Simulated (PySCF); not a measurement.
How the electrostatic solvation energy scales with the dielectric constant

System: C3H4BFO (SMILES C#CB(F)OC), singlet, at a GFN2-xTB geometry. Level: PySCF with PBE/6-31G. Sums are taken with unrounded values, so a last digit can differ.

IEF-PCM at a fixed geometry gives E(solvent) - E(gas) = -4.77 kcal/mol in water (ε = 78.3553). Other solvents: dimethylsulfoxide (ε = 46.826), acetonitrile (ε = 35.688), tetrahydrofuran (ε = 7.4257), chloroform (ε = 4.7113).

Problem. Estimate the other solvents by scaling with f(ε) = (ε - 1)/(2ε + 1) (Onsager, for a dipole).

Solution. f = 0.4905 for water; each estimate is -4.77 × f(ε)/0.4905.
| solvent | f(ε) | estimate (kcal/mol) | IEF-PCM run (kcal/mol) |
|---|---|---|---|
| dimethylsulfoxide | 0.4842 | -4.71 | -4.70 |
| acetonitrile | 0.4793 | -4.66 | -4.65 |
| tetrahydrofuran | 0.4054 | -3.94 | -3.88 |
| chloroform | 0.3561 | -3.46 | -3.38 |
The scaling leaves out higher multipoles, the cavity's shape and the solute's polarisation. Cavity and dispersion terms are in neither column.
